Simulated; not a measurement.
Results of a calculation; reference values are marked as such.
The cadmium ion Cd+, configuration [Kr] 4d9.5 5s1 6s0.5 (fractional occupations, a model configuration). Level of theory: Dirac Kohn-Sham, exchange-only PBE, spin-unpolarised, spherical densities, finite nucleus; open shells are shared between the two j in proportion to 2j + 1; Fermi nuclear charge, rms radius 4.6087 fm (a radial shooting solver on a logarithmic mesh with Libxc functionals).

Unscreened Slater integrals over Kohn-Sham orbitals (cm^-1). Large and small components are both included. Empty in this configuration: 5p1/2.

integral,value
"F0(6s1/2,6s1/2)",30089
"F0(6s1/2,5s1/2)",38044
"G0(6s1/2,5s1/2)",2258.0
"F0(6s1/2,4d5/2)",40516
"G2(6s1/2,4d5/2)",1804.3
"F0(6s1/2,4d3/2)",40546
"G2(6s1/2,4d3/2)",1764.2
"F0(6s1/2,5p1/2)",36852
"G1(6s1/2,5p1/2)",4433.4
"F0(5s1/2,5s1/2)",76949
"F0(5s1/2,4d5/2)",94223
"G2(5s1/2,4d5/2)",14858
"F0(5s1/2,4d3/2)",94413
"G2(5s1/2,4d3/2)",14349
"F0(5s1/2,5p1/2)",67793
"G1(5s1/2,5p1/2)",43859
"F0(4d5/2,4d5/2)",159000
"F2(4d5/2,4d5/2)",78670
"F4(4d5/2,4d5/2)",51312
"F0(4d5/2,4d3/2)",160070
"F2(4d5/2,4d3/2)",79219
"G2(4d5/2,4d3/2)",79171
"G4(4d5/2,4d3/2)",51656
"F0(4d5/2,5p1/2)",77705
"G3(4d5/2,5p1/2)",7013.5
"F0(4d3/2,4d3/2)",161170
"F2(4d3/2,4d3/2)",79795
"F0(4d3/2,5p1/2)",77812
"G1(4d3/2,5p1/2)",8312.3
"F0(5p1/2,5p1/2)",61555

The calculation behind this took 0.2 s of wall time on one thread of Intel Xeon Platinum 8259CL. The host was shared, so the time is rough.
